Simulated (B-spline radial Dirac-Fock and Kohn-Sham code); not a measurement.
**The K (1s) hole of francium ions: width and yield against charge**

Model: one-electron (LDA, Dirac) transition rates at Dirac-Fock energies. Program: a B-spline atomic structure program. Tabulated ground configurations, configuration averages; single configurations, so decays that open only by mixing (as 1s 2s² with 1s 2p² in Be-like ions) are missing and such tiny yields are far too low.

```
 ion           configuration  radiative (eV)  non-radiative (eV)  yield
  Fr                [Rn] 7s1            72.5                1.89  0.975
 Fr⁺  [Xe] 4f14 5d10 6s2 6p6            72.5                1.89  0.975
Fr²⁺  [Xe] 4f14 5d10 6s2 6p5            72.4                1.89  0.975
Fr³⁺  [Xe] 4f14 5d10 6s2 6p4            72.4                1.88  0.975
Fr⁴⁺  [Xe] 4f14 5d10 6s2 6p3            72.4                1.88  0.975
Fr⁵⁺  [Xe] 4f14 5d10 6s2 6p2            72.4                1.88  0.975
Fr⁶⁺  [Xe] 4f14 5d10 6s2 6p1            72.4                1.88  0.975
Fr⁷⁺      [Xe] 4f14 5d10 6s2            72.4                1.88  0.975
```

Values without a named source are computed, but for edge energies of neutral atoms, which are taken from tables.
